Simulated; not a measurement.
Reactions of C4H8O, SMILES `C=C(C)CO`.

Program: an electronic-structure code. Geometries: PBE0-D4/def2-TZVP. ΔE: electronic, gas phase. CBS: MP2 limit from def2 TZ/QZ plus the TZ coupled-cluster correction, frozen cores. This one scheme is used for every species. Double bonds are as drawn, so ΔE can hold a change between cis and trans. def2 core potentials past Kr. For Ge, Se, Te outer-core shells are correlated without core-valence functions, which leaves a few kJ/mol of doubt a bond. Scalar relativity is left out up to krypton. Each species was taken in one conformer, which may not be the lowest.

```
                                            reaction  HF/CBS(def2) (eV)
   `C=C(C)CO` + `O=CC(O)F` → `CC(O)(F)C=O` + `C=CCO`              -0.16
            `C=C(C)CO` + `C=N` → `C=NC(=C)C` + CH₃OH               0.09
`C=C(C)CO` + `[GeH3][TeH]` → `OC[Te][GeH3]` + `C=CC`               0.29
     `C=C(C)CO` + `O/C=C\Cl` → `CO/C=C/Cl` + `C=CCO`               0.64
                `C=C(C)CO` + H₂O → `C=C(C)O` + CH₃OH               0.16
            `C=C(C)CO` + H₂Se → `C=C([SeH])CO` + CH₄               0.17
               `C=C(C)CO` + `NCN` → `NCNCO` + `C=CC`               0.07
```

**Question.** Give the CCSD(T)/CBS values in the same order. (An estimate is asked.)

**Answer.** The program gave: -0.15, 0.11, 0.13, 0.83, 0.37, 0.04, 0.10 eV.

Largest T1 diagnostic: 0.014, for `O=CC(O)F`.

Wall-clock times of runs on species here (3 to 13 atoms): PBE0-D4/def2-TZVP relaxation (19 runs), 0.8 to 74 s each; PBE0-D4/def2-TZVP vibrational analysis (13 runs), 0.8 s to 3.4 min each. They ran on 2 to 4 threads of various AMD EPYC, Arm Neoverse and Intel Xeon processors (where recorded). Some hosts were shared, and the program was a development build.
